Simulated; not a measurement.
Q: The mean radii <r> (bohr) of the occupied orbitals of an atom or ion are listed with their occupations. Method: Dirac Kohn-Sham, BLYP, spin-unpolarised, spherical densities, finite nucleus; Fermi nuclear charge, rms radius of each element as measured or else 0.836 A^(1/3) + 0.57 fm; computed with a radial shooting solver on a logarithmic mesh with Libxc functionals.

| orbital | occ. | <r> |
|---|---|---|
| 1s1/2 | 2 | 0.01480 |
| 2s1/2 | 2 | 0.06149 |
| 2p1/2 | 2 | 0.05010 |
| 2p3/2 | 4 | 0.05966 |
| 3s1/2 | 2 | 0.1599 |
| 3p1/2 | 2 | 0.1506 |
| 3p3/2 | 4 | 0.1679 |
| 3d3/2 | 4 | 0.1453 |
| 3d5/2 | 6 | 0.1505 |
| 4s1/2 | 2 | 0.3500 |
| 4p1/2 | 2 | 0.3494 |
| 4p3/2 | 4 | 0.3848 |
| 4d3/2 | 4 | 0.3848 |
| 4d5/2 | 6 | 0.3957 |
| 4f5/2 | 6 | 0.3938 |
| 4f7/2 | 8 | 0.3994 |
| 5s1/2 | 2 | 0.7475 |
| 5p1/2 | 2 | 0.7840 |
| 5p3/2 | 4 | 0.8627 |
| 5d3/2 | 4 | 0.9833 |
| 5d5/2 | 6 | 1.010 |

Name the element and its charge. Open shells, if any, fill j = l - 1/2 first.

A: Z = 87, francium, charge +9: Fr9+ in [Xe] 4f14 5d10. The 1s radius gives Z: for a bare nucleus <r> = (2 gamma + 1)/(2Z) with gamma = sqrt(1 - (Z/c)^2), 0.01463 bohr for Z = 87, and screening makes it slightly larger (0.01480 here). The occupations add up to 78, and the charge is Z minus that.

Timing: the calculation behind this took 0.16 s (wall time) on one thread (processor not recorded).
